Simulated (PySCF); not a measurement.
**Correlation energy of At⁷²⁺ (astatine, charge +72)**

[Ne] 3s2 3p1, 2P determinant. All numbers are calculated (PySCF 2.14, scalar relativity by spin-free X2C-1e, in an even-tempered Gaussian basis (17 s from 23 bohr⁻², ratio 2.5; 12 p from 30 bohr⁻², ratio 2.5; 4 d from 110 bohr⁻², ratio 2.7; 4 f from 170 bohr⁻², ratio 2.7)). Frozen: 1s2; 11 electrons correlated; the 17 highest virtual orbitals of each spin left out.

```
  level  correlation energy (mhartree)
   CCSD                        -530.83
    (T)                          -0.27
CCSD(T)                        -531.10
```

Diagnostics: T1 = 0.00018, D1 = 0.0008, largest double amplitude 0.023.

Spin-orbit coupling, absent here, splits the open shell strongly.

Cost of the coupled-cluster step: of the order of 40 core-seconds, for 11 correlated electrons.

At this charge the one-electron X2C treatment keeps the bare 1/r₁₂, with no two-electron picture change or Breit term. The effect here is smaller than on the frozen 1s shell; and a scalar Hamiltonian misses the large spin-orbit splitting of the p shells, which matters for ns² → np² pairs.
